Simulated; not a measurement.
System: SeO₂, charge 0, triplet. This triplet is an excited state, 2.3 eV above the singlet at CCSD(T)/cc-pV5Z. SeO2 (parent SMILES O=[Se]=O, triplet).
B3LYP-D3(BJ)/def2-TZVP minimum from the program:
```xyz
3

O     -1.2548     0.7275    -0.0001
Se     0.0274    -0.3827    -0.0002
O      1.1383     0.8989     0.0009
```
Charge 0, spin multiplicity 3.

Total energies in cc-pVTZ, 18 correlated electrons, 16 frozen orbitals. UHF or UKS for unpaired electrons; spin-orbit terms are left out. Correlated methods leave the cores frozen (noble-gas shells, and filled d and f shells in the p block). No relativity. The UHF reference of O2Se (parent SMILES O=[Se]=O, triplet) is spin-contaminated (<S^2> up to 0.13 over the pure value in the sets run). The determinant of O2Se (parent SMILES O=[Se]=O, triplet) is a saddle point of the SCF energy; a lower one exists, which strains HF and MP2. The spin of O2Se (parent SMILES O=[Se]=O, triplet) was assumed, and the state is the lowest found for it at CCSD(T), though not at HF.

```tsv
method	program	energy (Eh)	minus CCSDT(Q) (mEh)
HF	unnamed code	-2549.51666	655.53
MP2	unnamed code	-2550.11784	54.35
CCSD	unnamed code	-2550.13184	40.34
CCSD(T)	unnamed code	-2550.16597	6.21
CCSDT(Q)	unnamed code	-2550.17218	0.00
```

Rough core times of the program's runs on a shared machine: CCSD(T) 3 min, CCSDT(Q) 50 min.
